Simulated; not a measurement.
Ionisation ladder of germanium, from Ge to Ge21+. Each ion is in the ground configuration listed by NIST, and IE = E(next ion) - E(this ion). Calculated with a radial shooting solver on a logarithmic mesh with Libxc functionals: scalar-relativistic Kohn-Sham, PBE, spin-unpolarised, spherical densities, point nucleus.

| species | configuration | E (hartree) | IE, Delta-SCF (eV) | -e(HOMO) (eV) | HOMO | <r> HOMO (bohr) | IE, NIST (eV) | kind | error (eV) |
|---|---|---|---|---|---|---|---|---|---|
| Ge | [Ar] 3d10 4s2 4p2 | -2098.83319 | 7.444 | 3.895 | 4p | 2.90 | 7.899 | exp. | -0.455 |
| Ge+ | [Ar] 3d10 4s2 4p1 | -2098.55962 | 15.439 | 11.242 | 4p | 2.55 | 15.935 | exp. | -0.495 |
| Ge2+ | [Ar] 3d10 4s2 | -2097.99223 | 34.792 | 29.250 | 4s | 1.94 | 34.058 | exp. | +0.734 |
| Ge3+ | [Ar] 3d10 4s1 | -2096.71367 | 46.342 | 40.455 | 4s | 1.85 | 45.716 | exp. | +0.626 |
| Ge4+ | [Ar] 3d10 | -2095.01063 | 90.978 | 78.036 | 3d | 0.717 | 90.50 | exp. | +0.478 |
| Ge5+ | [Ar] 3d9 | -2091.66724 | 118.41 | 104.33 | 3d | 0.684 | 115.9 | semi-emp. | +2.5 |
| Ge6+ | [Ar] 3d8 | -2087.31576 | 148.00 | 132.87 | 3d | 0.655 | 145 | theory | +3.1 |
| Ge7+ | [Ar] 3d7 | -2081.87694 | 179.60 | 163.49 | 3d | 0.630 | 176 | theory | +3.2 |
| Ge8+ | [Ar] 3d6 | -2075.27674 | 213.11 | 196.07 | 3d | 0.608 | 213 | theory | +0.6 |
| Ge9+ | [Ar] 3d5 | -2067.44500 | 248.45 | 230.51 | 3d | 0.588 | 252 | theory | -3.7 |
| Ge10+ | [Ar] 3d4 | -2058.31467 | 285.54 | 266.74 | 3d | 0.570 | 286 | theory | -0.5 |
| Ge11+ | [Ar] 3d3 | -2047.82119 | 324.33 | 304.70 | 3d | 0.554 | 326 | theory | -1.7 |
| Ge12+ | [Ar] 3d2 | -2035.90219 | 364.77 | 344.32 | 3d | 0.539 | 367 | theory | -2.2 |
| Ge13+ | [Ar] 3d1 | -2022.49726 | 406.79 | 385.57 | 3d | 0.524 | 407 | theory | -0.2 |
| Ge14+ | [Ar] | -2007.54787 | 530.94 | 510.69 | 3p | 0.550 | 528 | semi-emp. | +3.0 |
| Ge15+ | [Ne] 3s2 3p5 | -1988.03605 | 572.18 | 551.54 | 3p | 0.542 | 567.3 | semi-emp. | +4.9 |
| Ge16+ | [Ne] 3s2 3p4 | -1967.00888 | 614.16 | 593.16 | 3p | 0.534 | 609 | semi-emp. | +5.1 |
| Ge17+ | [Ne] 3s2 3p3 | -1944.43902 | 656.81 | 635.49 | 3p | 0.527 | 663 | semi-emp. | -6.0 |
| Ge18+ | [Ne] 3s2 3p2 | -1920.30162 | 700.05 | 678.45 | 3p | 0.520 | 707 | semi-emp. | -6.7 |
| Ge19+ | [Ne] 3s2 3p1 | -1894.57531 | 743.73 | 721.94 | 3p | 0.513 | 744 | semi-emp. | -0.3 |
| Ge20+ | [Ne] 3s2 | -1867.24362 | 838.85 | 817.67 | 3s | 0.518 | 837 | semi-emp. | +1.7 |
| Ge21+ | [Ne] 3s1 | -1836.41662 | 881.55 | 860.18 | 3s | 0.513 | 880.44 | semi-emp. | +1.1 |

Reference values: NIST Atomic Spectra Database (exp. = measured, semi-emp. = semi-empirical, theory = theoretical value adopted there). Errors are taken from the NIST values before rounding. The ionisation energy per charge of the ion left behind rises most, in proportion, at Ge4+ ([Ar] 3d10), from 11.585 to 18.196 eV. Against the entries that are not theoretical the mean signed error is -0.1 % and the largest -5.8 %. Spin polarisation and multiplet splitting are left out, so open shells lie too high by an amount that depends on their filling.

Beside tabulated values, note that spin-unpolarised runs miss the spin-polarisation part of the exchange energy of open shells.

Cost: 23 timed runs behind this took 0.04 to 0.1 s of wall time each (median 0.07 s), on one thread (processor not recorded).
